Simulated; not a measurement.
Geometry optimisation, RKS B3LYP/def2-SVP.

The input (input.yaml):

```yaml
crystal:
  periodic: [false, false, false]
  atoms:
    - { symbol: C, position_ang: [-1.7039, -1.3265, 0.5246] }
    - { symbol: C, position_ang: [-1.821, 0.0443, 0.5704] }
    - { symbol: Te, position_ang: [-2.59551, 1.00229, 2.301] }
    - { symbol: B, position_ang: [-4.74363, 0.71924, 1.4858] }
    - { symbol: C, position_ang: [-5.45352, -0.63678, 1.77881] }
    - { symbol: F, position_ang: [-5.26952, 1.77037, 0.67112] }
    - { symbol: H, position_ang: [-2.0427, -1.8784, 1.364] }
    - { symbol: H, position_ang: [-1.3419, -1.759, -0.3851] }
    - { symbol: H, position_ang: [-1.55615, 0.66748, -0.3306] }
    - { symbol: H, position_ang: [-5.58916, -0.75532, 2.83195] }
    - { symbol: H, position_ang: [-6.4374, -0.59053, 1.24957] }
    - { symbol: H, position_ang: [-4.89247, -1.47703, 1.34098] }
basis:
  gaussian: { orbitals: def2-SVP }
hamiltonian:
  xc: b3lyp
relax:
  f_tol: 0.015
  max_steps: 40
```

Run as:

```bash
$ dft run input.yaml --threads 2 --pin off --max-ram 3072MiB --backend cpu --events-out ev --progress --plain --runs-dir out
```

Q: Where does it end, and by what steps?

A: It did not converge within its limit. After 39 steps the energy has fallen by 0.895 eV; F6 moved furthest, 1.90 Å.

```tsv
step	energy less start (eV)	largest force component (eV/Å)	accepted
0	0.0000	3.681	yes
2	-0.3240	1.722	yes
4	-0.4757	0.295	yes
6	-0.5048	0.218	yes
8	-0.5566	0.630	yes
10	-0.6460	1.002	yes
12	-0.7887	0.474	yes
14	-0.8626	0.388	yes
16	-0.8094	1.539	no
18	-0.8826	0.160	yes
20	-0.8833	0.125	no
22	-0.8885	0.028	yes
24	-0.8893	0.042	yes
26	-0.8897	0.151	yes
28	-0.8902	0.087	yes
30	-0.8909	0.061	yes
32	-0.8915	0.176	yes
34	-0.8924	0.093	yes
36	-0.8617	0.708	no
38	-0.8947	0.144	yes
39	-0.8954	0.239	yes
```

```xyz
12
Properties=species:S:1:pos:R:3
C -1.460 -1.313 0.862
C -2.052 -0.226 0.352
Te -2.700 1.444 1.540
B -4.777 0.819 1.835
C -5.437 -0.495 1.299
F -5.507 1.678 2.551
H -1.285 -1.445 1.934
H -1.121 -2.122 0.203
H -2.202 -0.111 -0.726
H -5.824 -1.076 2.156
H -6.317 -0.237 0.682
H -4.766 -1.138 0.715
```

The run took 2.5 min on 2 threads of Intel(R) Xeon(R) Platinum 8488C (Sapphire Rapids), on a shared host, peak memory 0.39 GiB.
